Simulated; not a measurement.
A set of 12 reactions (carbene extrusion), with CCSD(T)/CBS values in kJ/mol:

```tsv
reaction	ΔE
`C[SiH]1NB1O` → `[CH2]` (triplet) + `OB1N[SiH2]1`	480.4
`CCCCNC` → `[CH2]` (triplet) + `CCCCN`	408.6
`CN[SiH]([SiH3])Cl` → `[CH2]` (triplet) + `N[SiH]([SiH3])Cl`	397.5
`[CH3][Al]([OH])[CH2]F` → `[CH2]` (triplet) + `[OH][AlH][CH2]F`	481.5
`BCS` → `[CH2]` (triplet) + `BS`	322.4
`C[Si](F)(F)[GeH3]` → `[CH2]` (triplet) + `F[SiH](F)[GeH3]`	493.6
`CC1(S)C=N1` → `[CH2]` (triplet) + `SC1C=N1`	449.8
`F[CH2][GaH][SnH3]` → `[CH]F` + `[GaH2][SnH3]`	379.3
`[CH3][SbH][CH2]S` → `[CH2]` (triplet) + `[CH3][SbH][SH]`	354.8
`C=C([SiH3])OC` → `[CH2]` (triplet) + `C=C(O)[SiH3]`	403.1
`C[N]=[Ta]([F])([F])[F]` → `[CH2]` (triplet) + `[NH]=[Ta]([F])([F])[F]`	421.8
`CC(=N)[SeH]` → `[CH2]` (triplet) + `N=C[SeH]`	465.4
```

Gas-phase electronic energies from the program, PBE0-D4/def2-TZVP geometries. CBS: MP2 limit from def2 TZ/QZ plus the TZ coupled-cluster correction, frozen cores. This one scheme is used for every species. DFT in def2-TZVPP. B3LYP here is the variant with VWN-RPA as its local correlation; programs differ in this. Triplets are unrestricted, without spin–orbit coupling. Elements past krypton have def2 core potentials. For Ga, Ge, Sb, Se, Sn, Ta outer-core shells are correlated without core-valence functions, which leaves a few kJ/mol of doubt a bond. Scalar relativity is left out up to krypton. One conformer a species, not always the lowest.

**Question.** Give the mean, mean absolute and largest difference (level minus CCSD(T)/CBS, kJ/mol) for: PBE-D4, r2SCAN-D4, PBE0-D4, B3LYP-D4, ωB97X-V, ωB97M-V, B3LYP, SCS-MP2/def2-TZVPP, CCSD(T)/def2-TZVPP, HF/def2-QZVPP, MP2/def2-QZVPP, SCS-MP2/def2-QZVPP, HF/CBS(def2), CCSD/CBS(def2). (Estimate.)

**Answer.** The calculation gave: 
```
             level    mean  mean absolute  largest
            PBE-D4     7.5            7.5     15.0
         r2SCAN-D4   -18.7           21.5    -29.2
           PBE0-D4    -0.5            3.9     19.3
          B3LYP-D4    -6.4            6.4    -13.1
           ωB97X-V     9.4            9.5     14.5
           ωB97M-V     1.5            2.9     -6.7
             B3LYP   -17.1           17.1    -27.4
SCS-MP2/def2-TZVPP     2.2            2.7      9.1
CCSD(T)/def2-TZVPP   -11.1           11.1    -14.6
     HF/def2-QZVPP  -141.9          141.9   -165.8
    MP2/def2-QZVPP    10.5           10.5     24.6
SCS-MP2/def2-QZVPP     9.7            9.7     15.7
      HF/CBS(def2)  -142.0          142.0   -165.9
    CCSD/CBS(def2)   -11.0           11.0    -13.9
```

The largest T1 diagnostic in the set is 0.019, for `[NH]=[Ta]([F])([F])[F]` (customary mark 0.02).

CCSD(T)/CBS is a level of theory with its own doubt, and the functionals carry their triple-zeta basis error, so these figures describe this set and don't rank the functionals.

Wall-clock times of runs on species here (3 to 19 atoms): PBE-D4/def2-TZVPP single point (26 runs), 0.5 to 4.9 s each on 2 to 4 threads, plus one NVIDIA H100 GPU for one of the runs; wB97X-V/def2-TZVPP single point (26 runs), 0.96 to 16 s each on 2 to 4 threads, plus one NVIDIA H100 GPU for one of the runs; wB97M-V/def2-TZVPP single point (26 runs), 1.6 to 24 s each on 2 to 4 threads, plus one NVIDIA H100 GPU for one of the runs; PBE0-D4/def2-TZVP vibrational analysis (18 runs), 1.9 s to 6.6 min each on 2 to 4 threads. They ran on various AMD EPYC, Arm Neoverse and Intel Xeon processors (where recorded). Some hosts and some GPUs were shared, so the times are rough. The program was a development build.
